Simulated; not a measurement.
## Two structures, one formula

The two ends of one reaction step of C₂H₉NSi, closed shell (PBE0-D4/def2-TZVP).

A:

Si1  (-0.857, 0.298, 0.638)
C2  (0.870, 1.111, 0.872)
C3  (-0.297, -1.539, 0.543)
H4  (-1.475, -0.024, -1.827)
N5  (-0.722, 0.489, -1.382)
H6  (1.663, 0.678, 0.246)
H7  (0.847, 2.193, 0.707)
H8  (1.175, 0.968, 1.914)
H9  (0.614, -1.705, -0.048)
H10  (-1.085, -2.196, 0.162)
H11  (-0.081, -1.882, 1.561)
H12  (0.165, 0.142, -1.744)
H13  (-0.816, 1.465, -1.642)
(Å)

B:

```
13
angstrom
Si -0.4352 0.1533 -0.0392
C 0.7645 1.2559 0.8708
C -0.2149 -1.6493 0.3910
H -1.8196 0.5516 0.3777
N -0.1388 0.3328 -1.7320
H 1.7969 0.9695 0.6558
H 0.6361 2.3029 0.5827
H 0.6063 1.1914 1.9505
H 0.8010 -1.9824 0.1650
H -0.9109 -2.2780 -0.1712
H -0.4052 -1.8192 1.4539
H -0.5985 -0.2880 -2.3796
H -0.0817 1.2593 -2.1251
```

Program: an electronic-structure code. Basis: def2-TZVPP. Cores are frozen in the correlated methods. B3LYP uses VWN-RPA correlation.

(1) Which structure is lower at CCSD(T), and by how much? (Judge from chemistry; the value comes from the calculation.)

The T1 diagnostic stays at or below 0.011.

## Answers

(1) By the calculation: B, by 44.21 kcal/mol (electronic energy, against the other). By their contacts, A is C₂H₉NSi ([CH3][Si]([CH3])[NH3]) and B is C₂H₉NSi (C[SiH](C)N).

All methods give the same order:

```
      method  E(B) − E(A) (kcal/mol)
       SPW92                  -40.69
      PBE-D4                  -40.52
     BLYP-D4                  -41.30
   r2SCAN-D4                  -46.03
      B97M-V                  -44.79
     PBE0-D4                  -43.59
    B3LYP-D4                  -44.12
  r2SCAN0-D4                  -47.04
    BHLYP-D4                  -47.41
CAM-B3LYP-D4                  -46.47
     wB97X-V                  -46.66
     wB97M-V                  -43.83
      B2PLYP                  -45.74
    PBE-QIDH                  -46.51
  RPA on PBE                  -42.84
          HF                  -51.16
         MP2                  -46.53
        CCSD                  -45.28
     CCSD(T)                  -44.21
```

Labels in which every atom is bracketed show which atoms are joined, not bond orders.

For scale, one of the runs: CCSD(T)/def2-TZVPP, 261 basis functions, launched by `dft run in.yaml --threads 4 --pin off --events-out ev --progress --plain --max-ram 9574MiB`. Hardware: 4 CPU threads of an Arm Neoverse V1, shared host. Wall time 2.3 min; peak host memory 6.2 GiB.
